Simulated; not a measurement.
The structure below was handed to an optimiser as a first guess. Mo(O)3 (intended: SMILES [O]=[Mo](=[O])=[O]), all coordinates scaled by 0.88.

```xyz
4

Mo     0.1784    -0.1481    -0.2214
O     -1.0110    -0.9695    -0.0261
O     -0.1506     1.1726    -0.7437
O      0.9832    -0.0549     0.9912
```
Charge 0, spin multiplicity 1.

Level of theory: B3LYP (VWN5)/def2-TZVP with def2 ECPs, restricted.

After 5 energy evaluations the energy has fallen by 801.0 kJ/mol and the intended bonds are there. The end point (C3v): minimum.

Final geometry:
```xyz
4

Mo     0.2277    -0.1854    -0.2800
O     -1.1779    -1.1179    -0.0217
O     -0.1844     1.3661    -0.8586
O      1.1346    -0.0628     1.1603
```

Bonds are judged by distance (1.2 times the sum of covalent radii, 1.32 for bridging hydrogen, 1.5 where pieces are held stiffly; atoms across a flat four-ring of two O, N, S or halogen bridges, and doubly bridged s-block atoms, are not joined).
